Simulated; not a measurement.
Neutral bohrium, configuration [Rn] 5f14 6d5 7s2 (the NIST ground configuration). All-electron calculation, non-relativistic Kohn-Sham, PBE, spin-polarised, spherical densities, point nucleus; open shells are filled with parallel spins first (spin-orbit coupling, left out, can overturn this in heavy ions); relativity is left out, which matters for an element this heavy. Program: a radial shooting solver on a logarithmic mesh with Libxc functionals.

Radial electron density D(r) = 4 pi r^2 rho(r):

```
   r/bohr * D(r) (the largest magnitude, 205, reaches the edge; | marks zero)
 0.001246 |   *
 0.001462 |    *
 0.001715 |     *
 0.002029 |       *
 0.002381 |         *
 0.002794 |            *
 0.003305 |               *
 0.003879 |                   *
 0.004552 |                       *
 0.005385 |                           *
 0.006319 |                              *
 0.007415 |                                 *
 0.008702 |                                    *
  0.01029 |                                     *
  0.01208 |                                    *
  0.01418 |                                   *
  0.01677 |                                  *
  0.01968 |                                   *
  0.02309 |                                     *
  0.02732 |                                          *
  0.03206 |                                                *
  0.03762 |                                                    *
  0.04415 |                                                      *
  0.05222 |                                                    *
  0.06129 |                                                 *
  0.07192 |                                               *
  0.08508 |                                                  *
  0.09984 |                                                      *
   0.1172 |                                                      *
   0.1386 |                                               *
   0.1626 |                                        *
   0.1909 |                                       *
    0.224 |                                          *
   0.2649 |                                         *
   0.3109 |                                *
   0.3649 |                     *
   0.4316 |               *
   0.5065 |                *
   0.5944 |                 *
   0.7031 |              *
   0.8251 |         *
   0.9683 |      *
    1.136 |    *
    1.344 |   *
    1.577 |  *
    1.851 | *
     2.19 |*
     2.57 |*
    3.016 *
    3.567 *
    4.186 *
    4.912 *
    5.765 *
    6.819 *
    8.003 *
    9.391 *
    11.11 *
    13.04 *
```

D(r) has 5 maxima, at r = 0.0107, 0.0438, 0.107, 0.241, 0.571 bohr, and minima at 0.0177, 0.0702, 0.182, 0.446 bohr, inside which lie 1.89, 11.42, 31.64, 61.99 electrons.

The run behind this took 0.52 s of wall time on one thread (processor not recorded).
